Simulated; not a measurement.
Reactions of C2H7BS2, SMILES `CCB(S)S`.

Computed with an electronic-structure code on PBE0-D4/def2-TZVP structures; ΔE is electronic, products minus reactants. CBS: MP2 limit from def2 TZ/QZ plus the TZ coupled-cluster correction, frozen cores. This one scheme is used for every species. For Ge outer-core shells are correlated without core-valence functions, which leaves a few kJ/mol of doubt a bond. Scalar relativity is left out up to krypton. One conformer a species, not always the lowest.

| reaction | MP2/CBS(def2) (eV) |
| --- | --- |
| `CCB(S)S` + H–F → `FB(S)S` + `CC` | -1.10 |
| `CCB(S)S` + H–F → `CCB(F)S` + H₂S | -0.47 |
| `CCB(S)S` + `C1[SiH2]C[SiH2]1` → `CCBS` + `SC1[SiH2]C[SiH2]1` | 1.37 |
| `CCB(S)S` + `[F][Ge][Cl]` → `SB(S)Cl` + `C[CH2][Ge][F]` | 0.79 |
| `CCB(S)S` + `CCC(N)=O` → `CCB(N)S` + `CCC(=O)S` | -0.10 |
| `CCB(S)S` + `N[SiH2]N` → `C[SiH](N)N` + `CB(S)S` | -0.60 |
| `CCB(S)S` + H₂O → `CCB(O)S` + H₂S | -0.40 |
| `CCB(S)S` + `C[SiH](F)CCl` → `CCB(S)Cl` + `C[SiH](F)CS` | -0.35 |
| `CCB(S)S` + H₂O → `OB(S)S` + `CC` | -1.04 |

(1) Give the CCSD(T)/CBS values in the same order. (Best estimate.)

Largest T1 diagnostic: 0.014, for `CCC(=O)S`.

Results:

(1) The program gave: -1.16, -0.58, 1.33, 0.80, -0.11, -0.59, -0.47, -0.33, -1.07 eV.

Wall-clock times of runs on species here (2 to 13 atoms): PBE0-D4/def2-TZVP relaxation (24 runs), 0.6 s to 3.4 min each; PBE0-D4/def2-TZVP vibrational analysis (19 runs), 0.8 s to 4.3 min each. They ran on 2 to 4 threads of various AMD EPYC and Arm Neoverse processors (where recorded). Some hosts were shared with other jobs. The program was a development build.
